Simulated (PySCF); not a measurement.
## Quadrupole couplings in `Nc1cccc(I)c1`, C₆H₆IN

Molfile (atoms numbered from 1):
```
C6H6IN
     RDKit          3D

 14 14  0  0  0  0  0  0  0  0999 V2000
   -2.2624   -0.5952   -0.1342 N   0  0  0  0  0  0  0  0  0  0  0  0
   -0.9424   -0.2095   -0.0646 C   0  0  0  0  0  0  0  0  0  0  0  0
   -0.5588    1.1139   -0.3454 C   0  0  0  0  0  0  0  0  0  0  0  0
    0.7806    1.4806   -0.3169 C   0  0  0  0  0  0  0  0  0  0  0  0
    1.7809    0.5571   -0.0119 C   0  0  0  0  0  0  0  0  0  0  0  0
    1.3933   -0.7526    0.2650 C   0  0  0  0  0  0  0  0  0  0  0  0
    2.8662   -2.1849    0.7289 I   0  0  0  0  0  0  0  0  0  0  0  0
    0.0598   -1.1466    0.2451 C   0  0  0  0  0  0  0  0  0  0  0  0
   -2.9575    0.1352   -0.0605 H   0  0  0  0  0  0  0  0  0  0  0  0
   -2.5174   -1.4506    0.3403 H   0  0  0  0  0  0  0  0  0  0  0  0
   -1.3243    1.8545   -0.5901 H   0  0  0  0  0  0  0  0  0  0  0  0
    1.0572    2.5149   -0.5363 H   0  0  0  0  0  0  0  0  0  0  0  0
    2.8303    0.8512    0.0094 H   0  0  0  0  0  0  0  0  0  0  0  0
   -0.2150   -2.1804    0.4650 H   0  0  0  0  0  0  0  0  0  0  0  0
  1  2  1  0
  2  3  2  0
  3  4  1  0
  4  5  2  0
  5  6  1  0
  6  7  1  0
  6  8  2  0
  8  2  1  0
  1  9  1  0
  1 10  1  0
  3 11  1  0
  4 12  1  0
  5 13  1  0
  8 14  1  0
M  END
```

Calculated values (PySCF integrals, density fitting): field gradients with picture change, PBE/pcJ-1 (dyall-v2z on I), 2c X2C, spin–orbit coupling included (SNSO), no solvent, Gaussian nuclear model, structure from PBE0-D3(BJ)/def2-SVP.

Quadrupole moments (barn): 127I -0.696, 14N 0.02044.

Question: Give Vzz, the asymmetry η and eQq/h.

Answer: 
| nucleus | atoms | Vzz (au) | η | eQq/h (MHz) |
| --- | --- | --- | --- | --- |
| 127I | I7 | 11.748 | 0.05 | -1921.2 |
| 14N | N1 | -1.079 | 0.09 | -5.18 |

Question: Where would the pure NQR of 127I at I7 lie?

Answer: I = 5/2 and η near 0: ν(±1/2 ↔ ±3/2) = 3/20 |eQq/h| = 288 MHz and ν(±3/2 ↔ ±5/2) = 576 MHz, for the free molecule; solids mostly lie some per cent lower.

Question: What do the heavy atoms' gradients become without picture change, and without relativity?

Answer: 
| atoms | with picture change | without | non-relativistic |
| --- | --- | --- | --- |
| I7 | 11.748 | 12.742 | 10.044 |

Vzz in au. Without picture change the untransformed operator acts on decoupled orbitals, whose amplitude near the nucleus is too large.

Of two timed runs behind this (PBE/pcJ-1 I:dyall-v2z NMR shielding; inputs of 14 atoms), the shorter took 68 s of wall time and the longer 1.9 min, on one thread of AMD EPYC 9R14 or Intel Xeon Platinum 8488C. The hosts were shared with other jobs, which can slow a run.
